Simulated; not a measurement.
Hf(vinyl)4 (C₈H₁₂Hf). Total charge 0; singlet. Geometry PBE0-D4/def2-SVP; atoms count from 1.

```xyz
21

Hf   -0.002    0.001    0.002
C    -1.149   -1.594   -0.976
C    -1.896   -2.039    0.048
H    -1.213   -2.117   -1.937
H    -1.877   -1.547    1.041
H    -2.580   -2.900    0.012
C    -1.423    1.579    0.551
C    -1.808    2.012   -0.661
H    -1.800    2.102    1.438
H    -1.463    1.519   -1.592
H    -2.480    2.861   -0.852
C     1.539    0.786   -1.349
C     2.182   -0.343   -1.693
H     1.841    1.727   -1.825
H     1.923   -1.321   -1.241
H     3.000   -0.414   -2.424
C     1.025   -0.766    1.782
C     1.527    0.367    2.302
H     1.156   -1.701    2.340
H     1.430    1.340    1.779
H     2.069    0.446    3.256
```

In the def2 sets Hf takes a core potential; there is no spin–orbit coupling.

(1) Estimate the Mulliken populations from the PBE0/def2-TZVP orbitals of the program.

(2) And the Mayer bond orders between bonded heavy atoms (over 0.3)?

## Answers

(1) 
| atom | charge (e) | d electrons |
| --- | --- | --- |
| Hf1 | 0.79 | 1.95 |
| C2 | -0.37 | – |
| C3 | -0.21 | – |
| H4 | 0.12 | – |
| H5 | 0.14 | – |
| H6 | 0.12 | – |
| C7 | -0.37 | – |
| C8 | -0.21 | – |
| H9 | 0.12 | – |
| H10 | 0.14 | – |
| H11 | 0.12 | – |
| C12 | -0.37 | – |
| C13 | -0.21 | – |
| H14 | 0.12 | – |
| H15 | 0.14 | – |
| H16 | 0.12 | – |
| C17 | -0.37 | – |
| C18 | -0.21 | – |
| H19 | 0.12 | – |
| H20 | 0.14 | – |
| H21 | 0.12 | – |
Mulliken values and Mayer orders depend strongly on the basis.

(2) Hf1–C2 0.93 (2.19 Å); Hf1–C7 0.93 (2.19 Å); Hf1–C12 0.93 (2.19 Å); Hf1–C17 0.93 (2.19 Å); C2–C3 1.89 (1.34 Å); C7–C8 1.89 (1.34 Å); C12–C13 1.89 (1.34 Å); C17–C18 1.89 (1.34 Å).
